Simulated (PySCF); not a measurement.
**No⁵⁹⁺: ionisation energy**

No⁵⁹⁺ [Kr] 4d7 (4F) → No⁶⁰⁺ [Kr] 4d6 (5D), as a difference of total energies. All numbers are calculated (PySCF 2.14, the spin-free X2C one-electron Hamiltonian (Gaussian nucleus), in an even-tempered Gaussian basis (18 s from 8.9 bohr⁻², ratio 2.5; 14 p from 12 bohr⁻², ratio 2.5; 8 d from 12 bohr⁻², ratio 2.5; 4 f from 53 bohr⁻², ratio 2.7; 3 g from 80 bohr⁻², ratio 2.7)). Correlated levels: outer shells: [Ar] 3d10 frozen; virtual orbitals above 40 to 60 times the deepest correlated orbital energy dropped. The calculations carry no spin-orbit coupling.

```
                method  ionisation energy (eV)
                   UHF                  3912.2
                   LDA                  3914.1
                   PBE                  3914.5
                  PBE0                  3914.5
                r2SCAN                  3914.3
    MP2 (outer shells)                  3912.4
SCS-MP2 (outer shells)                  3912.6
```

Spin-orbit coupling is strong in these open shells (close to jj coupling). The scalar numbers leave it out and a first-order estimate fails, so it can dominate the gap to the real levels.

Breit and QED terms and the two-electron picture change are absent.

For comparison: 3878 ± 7 eV (theoretical estimate listed by NIST; NIST Atomic Spectra Database, ionization energies).
